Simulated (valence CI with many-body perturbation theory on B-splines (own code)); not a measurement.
**Sensitivity of CI+MBPT for Og¹⁵⁺**

Computed by valence CI with perturbative core correlation (CI+MBPT): three valence electrons over a frozen Dirac-Fock core [Rn] 5f14, a basis of 6 s, 6 p, 5 d, 5 f, 1 g functions for each j, with the one-electron correlation potential Σ1 (screened to all orders), the two-electron term Σ2, the three-electron term Σ3, Breit, model QED; selected single and double excitations, second order for the rest, scaled by the run's own slope (own B-spline code, finite nucleus).

No measured levels were compared; by estimate terms of the open shell hold to 2 to 4 % of their energy, and close levels can change places. Only levels of the ground parity were solved; by the run's estimate the other parity begins above the list, which can be wrong where configurations are misplaced. The start configuration was taken from a lighter ion of the sequence.

The reference run has the lowest level (6d3/2^3) J=3/2 and an ionisation energy of 274.022 eV. Its largest variational space holds 3169 state functions.

Levels are named by their leading jj configuration (3d3/2^4 stands for four electrons in 3d with j = 3/2), which in mixed levels can hold well under half, so a name can repeat and another be missing. Letters in brackets count levels of one name in rising energy.

Changed runs:
A. three-electron term on → off; natural orbitals for correlation on → off
B. size limit of the variational space 10000 → 1500; second order for the rest on → off
C. scale of Σ1 1 → 0
D. factor on the speed of light 1 → 1.1 (bad on purpose)

Excitation energies of the reference run in cm⁻¹, and shifts in cm⁻¹:

| Level | Reference | A | B | C | D |
| --- | --- | --- | --- | --- | --- |
| (6d3/2^2 6d5/2) J=5/2 [a] | 65576 | -213 | +10 | -3218 | -12699 |
| (6d3/2^2 6d5/2) J=3/2 | 72210 | -134 | +8.2 | -3168 | -12218 |
| (6d3/2^2 6d5/2) J=7/2 | 78384 | +55 | +7.5 | -3313 | -12981 |
| (6d3/2^2 6d5/2) J=1/2 | 78396 | -30 | -10 | -3214 | -12213 |
| (6d3/2^2 6d5/2) J=9/2 | 79186 | +78 | -2.3 | -3243 | -12661 |
| (6d3/2^2 6d5/2) J=5/2 [b] | 105876 | +467 | +24 | -3472 | -13352 |
| (6d3/2 6d5/2^2) J=7/2 [a] | 142596 | -111 | -1.6 | -6415 | -25022 |
| (6d3/2 6d5/2^2) J=9/2 | 148645 | -72 | -4.7 | -6510 | -25439 |
| (6d3/2 6d5/2^2) J=3/2 [a] | 153258 | +69 | +4.5 | -6453 | -24970 |
| (6d3/2 6d5/2^2) J=1/2 | 155483 | +55 | -10 | -6481 | -24447 |
| (6d3/2 6d5/2^2) J=5/2 [a] | 158582 | +277 | +27 | -6360 | -24589 |
| (6d3/2 6d5/2^2) J=11/2 | 160555 | +241 | -9.2 | -6525 | -25358 |
| Ionisation energy (eV) | 274.022 | -0.037 | -0.0013 | -2.305 | +0.341 |

Cost: 5 timed runs behind this took 84 to 91 s of wall time each (median 85 s), on one thread of Arm Neoverse V1. The hosts were shared, so the times are rough.
